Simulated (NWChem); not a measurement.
Species: AlNH₃Cl₃; SMILES of its parts N.[Cl][Al]([Cl])[Cl]

```xyz
8

Al     0.0000     0.0000     0.0122
Cl     0.4088    -2.0435     0.4095
Cl    -1.9741     0.6678     0.4096
Cl     1.5653     1.3758     0.4094
N      0.0000     0.0000    -2.0019
H      0.7190     0.6319    -2.3614
H     -0.9067     0.3066    -2.3615
H      0.1879    -0.9386    -2.3613
```
Atoms are numbered in this order, from 1.

All runs: NWChem. Geometry: optimised at PBE0/def2-SVP. Ions are spin-unrestricted doublets at the neutral geometry; other ion states weren't tried.

```csv
level,"vertical ionisation energy, ΔSCF (eV)",−ε(HOMO) (eV),ΔSCF minus −ε(HOMO) (eV)
B3LYP/def2-SVP,10.22,7.92,2.30
PBE/def2-SVP,9.80,6.84,2.96
PBE0/def2-SVP,10.42,8.31,2.11
LRC-wPBEh/def2-SVP,[?],[?],[?]
"LDA (Slater exchange, VWN5)/def2-SVP",9.91,6.91,3.00
```

Task: Some entries are withheld; supply them.

Result: 
- LRC-wPBEh/def2-SVP, vertical ionisation energy, ΔSCF (eV): 11.43
- LRC-wPBEh/def2-SVP, −ε(HOMO) (eV): 10.20
- LRC-wPBEh/def2-SVP, ΔSCF minus −ε(HOMO) (eV): 1.23
